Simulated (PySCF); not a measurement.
Polarisability and C₆ of Po⁻ (polonium, charge -1)

[Xe] 4f14 5d10 6s2 6p5, 2P determinant. All numbers are calculated (PySCF 2.14, the spin-free X2C one-electron Hamiltonian (Gaussian nucleus), in aug-cc-pVQZ-DK3). Coupled (time-dependent) response in atomic units; α is the mean over directions.

```json
{"method": "UHF", "mean α (bohr³)": "98.12", "α xx, yy, zz": "78.10, 108.1, 108.1", "C₆ (like pair)": "1613", "S(−4)": "3085"}
```

S(−4) is the Cauchy moment in α(ω) = α(0) + S(−4) ω² + …

Spin-orbit coupling is absent.

α(iu) at UHF:

```tsv
u (hartree)	α(iu) (bohr³)
0	98.12
0.0500	91.30
0.100	77.35
0.200	52.25
0.300	36.24
0.500	20.08
0.750	11.71
1.00	7.836
1.50	4.417
2.00	2.929
3.00	1.607
5.00	0.7031
```

For an ion, C₆ is the dispersion term alone; charge-induced terms of lower order in 1/R come first.

The components differ because the open shell of this determinant is not spherical; for a pure term their mean is the scalar polarisability.

Spin-orbit coupling, absent here, splits the open shell strongly.
